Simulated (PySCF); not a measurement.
## Unknown compound

An unknown has the formula C4H2F2O3. Its calculated NMR data are:

$^{1}$H NMR (600 MHz, computed): δ 6.85 (br s, 1H), 6.61 (m, 1H).

$^{13}$C{$^{1}$H} NMR (computed): δ 167.9 (C), 161.1 (C), 130.3 (CH), 127.3 (C).

- geometry from GFN2-xTB
- PBE0/pcSseg-1 with gauge-including orbitals
- program: PySCF 2.14.0 with density-fitted response routines
- isolated molecule, averaged over atoms made equivalent by symmetry, fast rotation or ring inversion, no relativistic terms, single conformer

Shifts are taken against calculated references (same method and geometry level): TMS for $^{1}$H and $^{13}$C.

**Question.** Which of these isomers gave the spectra?
A. O=c1occ(C(F)F)o1
B. O=C1OC(=O)C1C(F)F
C. O=C(O)C1=CC(F)(F)O1
D. O=C1C=COC(F)(F)O1

**Answer.** C. 

Rings plus π bonds: 3 (1 ring in the answer). 4 carbon signals for 4 carbons: no two carbons are equivalent. Carbon types of the structure: 3 × C, 1 × CH, leaving 1 H on heteroatoms. δC 167.9: alkene carbon bearing oxygen; an sp2 carbon further deshielded by the attached heteroatom. δC 161.1: carboxylic acid carbon; it is a carbonyl in resonance with an O or N lone pair, the region of acids, esters and amides. δC 130.3: β carbon of a C=C–C=O unit; conjugation with the carbonyl draws π density from the β position. δC 127.3: allylic fully substituted sp3 carbon bonded to 2 F and O; 3 electronegative neighbours deshield it. δH 6.85: hydrogen on an acid hydroxyl oxygen; exchangeable; this is the value without hydrogen bonding to other molecules.

The others: O=c1occ(C(F)F)o1 would give 2 signals for carbon-bound and other non-exchanging H, not 1; O=C1C=COC(F)(F)O1 would give 2 signals for carbon-bound and other non-exchanging H, not 1; O=C1OC(=O)C1C(F)F would give 3 carbon signals, not 4.

OH/NH shifts are gas-phase values; hydrogen bonding in solution moves them, usually downfield. Splittings by $^{19}$F in the carbon and heteronuclear signals aren't shown, as no couplings were computed. Shifts are as computed. Against solution values, carbons near 30 ppm lie about +3 ppm off and those near 130 ppm about +5 ppm. Of 1211 compounds with measured shifts, 218 miss one by over three times the rms of a fit or turn the order of signals round; such compounds aren't used in these exercises. Hydrogen bonding in solution deshields acid and N–H amide carbonyl carbons by as much as 10 ppm beyond these values.

Timing: 4 timed runs behind this (PBE0/pcSseg-1 NMR shielding; inputs of 11 atoms) needed 27 to 32 s of wall time each, on one thread (processor not recorded).
